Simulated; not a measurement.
Results of a calculation; reference values are marked as such.
Exchange energies: the exact (Fock) value of the Kohn-Sham orbitals and density-functional approximations, in hartree. Species: Ag [Kr] 4d10 5s1; Au+ [Xe] 4f14 5d10; Rg [Rn] 5f14 6d10 7s1; Cr [Ar] 3d5 4s1. Level of theory: non-relativistic Kohn-Sham, r2SCAN, spin-polarised, spherical densities, point nucleus; meta-GGA in the generalised Kohn-Sham scheme (a radial shooting solver on a logarithmic mesh with Libxc functionals). Every spin shell is full or empty, so the densities are truly spherical. Functionals are evaluated on that one density, not self-consistently.

| functional | Ag | Au+ | Rg | Cr |
|---|---|---|---|---|
| exact | -143.939 | -338.067 | -586.990 | -47.6742 |
| LDA | -136.82 | -325.19 | -567.59 | -44.596 |
| PBE | -143.36 | -336.95 | -584.87 | -47.579 |
| RPBE | -143.65 | -337.36 | -585.39 | -47.764 |
| OPTX | -145.66 | -344.49 | -600.09 | -47.990 |
| AM05 | -137.32 | -325.87 | -568.43 | -44.924 |
| SOGGA | -140.63 | -331.99 | -577.54 | -46.357 |
| B86b | -143.98 | -338.12 | -586.62 | -47.845 |
| G96 | -144.46 | -339.68 | -589.59 | -47.904 |
| EV93 | -143.62 | -336.41 | -583.35 | -48.052 |
| revTPSS | -142.67 | -335.07 | -581.68 | -47.490 |
| r2SCAN | -143.85 | -337.53 | -585.40 | -47.779 |
| MS2 | -143.17 | -335.87 | -582.81 | -47.714 |
| TASK | -140.68 | -331.91 | -577.46 | -46.421 |

Run times: 4 timed runs behind this needed 0.15 to 0.35 s of wall time each, on one thread (processor not recorded).
